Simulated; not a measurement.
**Abstraction of H: SiH3(GeH3) + GeHF2 → GeH3(SiH2) + GeH2F2**

Species: SiH3(GeH3), singlet; GeHF2 `[F][GeH][F]`, doublet; GeH3(SiH2), doublet; GeH2F2 (difluorogermane) `[F][GeH2][F]`, singlet. A radical takes H: the energy is the difference in strength between the Si–H bond broken and the Ge–H bond made.

Shapes, held fixed at every level: PBE0-D4/def2-TZVP. Programs: an electronic-structure code. The zero-point and thermal change to 298 K, harmonic and unscaled (PBE0-D4/def2-TZVP), is +0.2 kJ/mol.

Q: Estimate ΔH(298 K) of this reaction.

A: The highest level, CCSD(T)/def2-TZVPP, gives ΔH(298 K) = +7.4 kJ/mol; the levels span +1.4 to +25.8. The column of differences is taken from that level and isn't an error. No measured value is set beside it here. Open shells run unrestricted. Relativity is left out for Ge. Outer-core shells of Ge are correlated, in sets that cover them unevenly. Core time is wall time times threads, on shared x86 and Arm servers, and rough.

```
               level                    kind  ΔH(298 K) (kJ/mol)  less CCSD(T)/def2-TZVPP core time (sum over the molecules)
      MP2/def2-TZVPP     perturbation theory                +8.2                     +0.8                                  –
   PBE-D4/def2-TZVPP                     GGA               +22.7                    +15.3                               16 s
r2SCAN-D4/def2-TZVPP                meta-GGA               +15.4                     +8.0                               35 s
 BHLYP-D4/def2-TZVPP           global hybrid               +15.9                     +8.5                               19 s
  PBE0-D4/def2-TZVPP           global hybrid               +14.9                     +7.5                               19 s
  wB97M-V/def2-TZVPP  range-separated hybrid               +25.8                    +18.4                               73 s
       CCSD/def2-SVP   coupled cluster or CI                +1.4                     -6.0                                  –
  CCSD(T)/def2-TZVPP   coupled cluster or CI                +7.4                      0.0                            6.4 min
```

Timing: 32 timed runs behind this (inputs of 4 to 8 atoms) took 0.8 s to 1.7 min of wall time each (median 3.6 s), on 2 threads of AMD EPYC 7R13 (where recorded), plus one NVIDIA H100 GPU for one of the runs. Of these: PBE-D4/def2-TZVPP single point (4 runs), 0.8 to 3.3 s each on 2 threads; PBE0-D4/def2-TZVPP single point (4 runs), 0.8 to 3.4 s each on 2 threads; wB97M-V/def2-TZVPP single point (4 runs), 3.4 to 16 s each on 2 threads; PBE0-D4/def2-TZVP vibrational analysis (4 runs), 23 to 64 s each on 2 threads. The times give a sense of scale, and aren't a controlled comparison. Some hosts and some GPUs were shared, and the program was a development build.
